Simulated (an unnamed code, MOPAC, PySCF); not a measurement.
Complex: dimethyl selenide (SMILES C[Se]C) (first 9 atoms) with NH3 (SMILES N); geometry from B3LYP-D3(BJ)/def2-TZVP.
(charge 0, multiplicity 1):
```
atom    x (Å)    y (Å)    z (Å)
----  -------  -------  -------
C     -0.7987   0.0632  -1.8323
Se    -0.6052   0.3573   0.0973
C      1.3183   0.7299   0.1027
H     -0.1782  -0.7731  -2.1477
H     -1.8452  -0.1698  -2.0179
H     -0.5251   0.9642  -2.3773
H      1.8596  -0.1130  -0.3225
H      1.5866   0.8564   1.1492
H      1.5251   1.6379  -0.4597
N      0.4057   0.1557   3.4034
H      0.8011  -0.2147   4.2600
H     -0.3400   0.7918   3.6624
H     -0.0232  -0.6159   2.9034
```

Monomers are frozen at their geometry in the pair; levels with a basis set take the counterpoise correction. Rows marked so take none.

Frozen-core correlation. Filled d and f shells under p-block atoms count as core. CBS: X⁻³ extrapolation of the correlation energy, Hartree–Fock from the larger set. Rows in 3-21G, 6-31G* carry no dispersion term and start afresh at each structure (6-31G* with six Cartesian d functions); the Pople sets are all-electron and without relativity. MP2/6-31G* freezes PySCF's default core, which leaves 3d correlated. The state reached by AM1, PM6, PM7 isn't checked; PM7 holds dispersion and hydrogen-bond terms.

The values were computed with the unnamed code; MOPAC for AM1, PM6, PM7 (differences of heats of formation); PySCF for 3-21G rows, 6-31G* rows, the dispersion terms. Values without a source in brackets are computed.

Other levels give for the interaction energy: PBE/def2-TZVPPD -8.2; B3LYP/def2-TZVPPD -4.6; B3LYP-D3(BJ)/def2-TZVPPD -12.2; wB97M-V/def2-TZVPPD -11.8; MP2/CBS(aug-cc-pVDZ, aug-cc-pVTZ) + ΔCCSD(T)/aug-cc-pVDZ -11.9 kJ/mol.

Common cheap choices:

| level | interaction energy (kJ/mol) | less -11.9 (MP2/CBS(aug-cc-pVDZ, aug-cc-pVTZ) + ΔCCSD(T)/aug-cc-pVDZ) |
|---|---|---|
| AM1 | -2.4 | 9.5 |
| PM6 | 1.0 | 12.9 |
| PM7 | -5.2 | 6.7 |
| HF/6-31G* (no counterpoise) | -7.6 | 4.3 |
| BP86/6-31G* (no counterpoise) | -10.8 | 1.1 |
| B3LYP/3-21G (no counterpoise) | -24.6 | -12.7 |
| B3LYP/6-31G* (no counterpoise) | -12.1 | -0.2 |
| MP2/6-31G* (no counterpoise) | -15.4 | -3.5 |
